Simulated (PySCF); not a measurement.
Isomers of C4H6F4Si.

All values: wB97X-D/def2-SVPD (PySCF) at GFN2-xTB geometries, gas phase, one conformer each. Core orbitals are frozen in the response; Δα² is half the sum of the squared differences of the principal polarisabilities.

(1) Rank by polarisability anisotropy Δα, lowest first.
A. `[CH3:1]/[CH:2]=[C:3](/[CH2:4][F:5])[Si:6]([F:7])([F:8])[F:9]` with C2–C3–C4–F5 0°
B. `[CH3:1]/[CH:2]=[C:3](/[SiH2:4][F:5])[C:6]([F:7])([F:8])[F:9]` with C2–C3–Si4–F5 0°
C. `[F:1][CH2:2][Si:3]1([C:4]([F:5])([F:6])[F:7])[CH2:8][CH2:9]1` with F1–C2–Si3–C4 180°
D. `[F:1][CH2:2][C:3]([F:4])([F:5])[Si@@H:6]1[CH2:7][C@H:8]1[F:9]` with F1–C2–C3–F4 110°, C2–C3–Si6–C7 -88°

(2) Rank by HOMO–LUMO gap, highest first.
A. `[CH3:1]/[CH:2]=[C:3](\[SiH2:4][F:5])[C:6]([F:7])([F:8])[F:9]` with C2–C3–Si4–F5 -43°
B. `[F:1][CH2:2][C:3]([F:4])([F:5])[Si@@H:6]1[CH2:7][C@H:8]1[F:9]` with F1–C2–C3–F4 110°, C2–C3–Si6–C7 -88°
C. `[F:1][CH2:2][Si:3]1([C:4]([F:5])([F:6])[F:7])[CH2:8][CH2:9]1` with F1–C2–Si3–C4 180°

(3) Rank by dipole moment, lowest first.
A. `[CH3:1]/[CH:2]=[C:3](/[CH2:4][F:5])[Si:6]([F:7])([F:8])[F:9]` with C2–C3–C4–F5 0°
B. `[CH3:1]/[CH:2]=[C:3](/[SiH2:4][F:5])[C:6]([F:7])([F:8])[F:9]` with C2–C3–Si4–F5 0°
C. `[CH3:1]/[CH:2]=[C:3](\[SiH2:4][F:5])[C:6]([F:7])([F:8])[F:9]` with C2–C3–Si4–F5 -43°
D. `[F:1][CH2:2][Si:3]1([C:4]([F:5])([F:6])[F:7])[CH2:8][CH2:9]1` with F1–C2–Si3–C4 180°
E. `[CH3:1]/[CH:2]=[C:3](\[CH2:4][F:5])[Si:6]([F:7])([F:8])[F:9]` with C2–C3–C4–F5 179°

Results:

(1) C (2.88 Å³), D (3.23 Å³), A (3.90 Å³), B (4.34 Å³).

(2) C (10.98 eV), A (10.84 eV), B (10.66 eV).

(3) D (1.13 D), B (1.52 D), A (2.06 D), C (2.43 D), E (5.14 D).

All values together:

```tsv
SMILES	μ (D)	HOMO (eV)	LUMO (eV)	α (Å³)	Δα (Å³)
C/C=C(/[SiH2]F)C(F)(F)F	1.52	-10.21	0.61	11.14	4.34
C/C=C(/CF)[Si](F)(F)F	2.06	-10.02	0.70	10.43	3.90
FCC(F)(F)[Si@@H]1C[C@H]1F	2.42	-9.13	1.54	11.28	3.23
C/C=C(\CF)[Si](F)(F)F	5.14	-10.12	0.63	10.40	4.08
FC[Si]1(C(F)(F)F)CC1	1.13	-9.31	1.67	11.34	2.88
C/C=C(\[SiH2]F)C(F)(F)F	2.43	-10.32	0.52	11.07	3.90
```

Conformers: `[CH3:1]/[CH:2]=[C:3](/[SiH2:4][F:5])[C:6]([F:7])([F:8])[F:9]` with C2–C3–Si4–F5 0°; `[CH3:1]/[CH:2]=[C:3](/[CH2:4][F:5])[Si:6]([F:7])([F:8])[F:9]` with C2–C3–C4–F5 0°; `[F:1][CH2:2][C:3]([F:4])([F:5])[Si@@H:6]1[CH2:7][C@H:8]1[F:9]` with F1–C2–C3–F4 110°, C2–C3–Si6–C7 -88°; `[CH3:1]/[CH:2]=[C:3](\[CH2:4][F:5])[Si:6]([F:7])([F:8])[F:9]` with C2–C3–C4–F5 179°; `[F:1][CH2:2][Si:3]1([C:4]([F:5])([F:6])[F:7])[CH2:8][CH2:9]1` with F1–C2–Si3–C4 180°; `[CH3:1]/[CH:2]=[C:3](\[SiH2:4][F:5])[C:6]([F:7])([F:8])[F:9]` with C2–C3–Si4–F5 -43°.

Cost: 6 timed runs behind this (TDDFT wB97X-D/def2-SVPD; inputs of 15 atoms) took 1.8 to 2 min of wall time each (median 1.9 min), on one thread (processor not recorded).
